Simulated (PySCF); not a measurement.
Work out the structure from these simulated measurements.

Formula: C5H6Cl4Si.

* 13C NMR: chemical shifts (computed TMS as zero) by class: 139.9 (1 C), 129.4 (1 C), 128.3 (1 C), 39.9 (1 C), 33.4 (1 C) ppm [GIAO PBE0/pcSseg-1]
* 1H NMR: chemical shifts (computed TMS as zero) by class: 8.05 (1 H), 4.83 (1 H), 4.78 (1 H), 3.18 (1 H), 3.15 (1 H), 2.71 (1 H) ppm [GIAO PBE0/pcSseg-1]
* Rotational structure: rotational constants A, B, C: 1.014, 0.393, 0.349 GHz [GFN2-xTB]
* Dipole: 3.95 D [PBE0/pcSseg-1]
* NMR, other nuclei: isotropic shieldings of nuclei other than C and H, by class: 406 (1 Si), 473 (3 Cl), 911 (1 Cl) ppm [GIAO PBE0/pcSseg-1]

Gas-phase values; electronic properties from PySCF, density fitting. Levels stand in brackets. Geometry: GFN2-xTB, one conformer, isolated molecule. NMR classes are plain means over equivalent atoms (diastereotopic ones count apart unless rotation or inversion swaps them), as if these changed places fast.

Q: Give a SMILES that accounts for the data.

A: Numbering: `[Cl:1][CH2:2][SiH2:3][C:4]1=[CH:5][C@@H:6]1[C:7]([Cl:8])([Cl:9])[Cl:10]`. Its formula, C5H6Cl4Si, gives 2 degrees of unsaturation: 1 ring and 1 π bond in the structure found. 5 carbons fall into 5 classes; from least to most shielded: alkene CH carbon [C5] (139.9 ppm), CCl3 carbon [C7] (129.4 ppm), fully substituted alkene carbon [C4] (128.3 ppm), allylic carbon [C6] (39.9 ppm), sp3 C–Cl carbon [C2] (33.4 ppm). Hydrogen classes from least to most shielded: 1 H on an alkene CH carbon, C5 (8.05 ppm), 1 H on an SiH2 silicon, Si3 (4.83 ppm), 1 H on an SiH2 silicon, Si3 (4.78 ppm), 1 H on an sp3 C–Cl carbon, C2 (3.18 ppm), 1 H on an sp3 C–Cl carbon, C2 (3.15 ppm), 1 H on an allylic carbon, C6 (2.71 ppm). The other shieldings belong to: 406 ppm, SiH2 silicon [Si3]; 473 ppm, chlorine of a CCl3 group [Cl8/Cl9/Cl10]; 911 ppm, alkyl chlorine [Cl1]. The optimised geometry has point group C1 and is an asymmetric top. Structure: `ClC[SiH2]C1=C[C@@H]1C(Cl)(Cl)Cl`. The assignments are read from this structure; whether some other isomer fits the data as well wasn't checked. The mirror image fits equally. NMR values of atoms bound to several Cl lack the spin–orbit term that these neighbours bring.

The values belong to the conformer `[Cl:1][CH2:2][SiH2:3][C:4]1=[CH:5][C@@H:6]1[C:7]([Cl:8])([Cl:9])[Cl:10]`: Cl1–C2–Si3–C4 -59°, C2–Si3–C4–C5 -112°, C5–C6–C7–Cl8 -151°.

Timing: the PBE0/pcSseg-1 NMR shielding run behind this (16 atoms in its input) took 95 s of wall time on one thread of Arm Neoverse N1, with a peak memory of 1.1 GiB. The host was shared, so the time is rough.
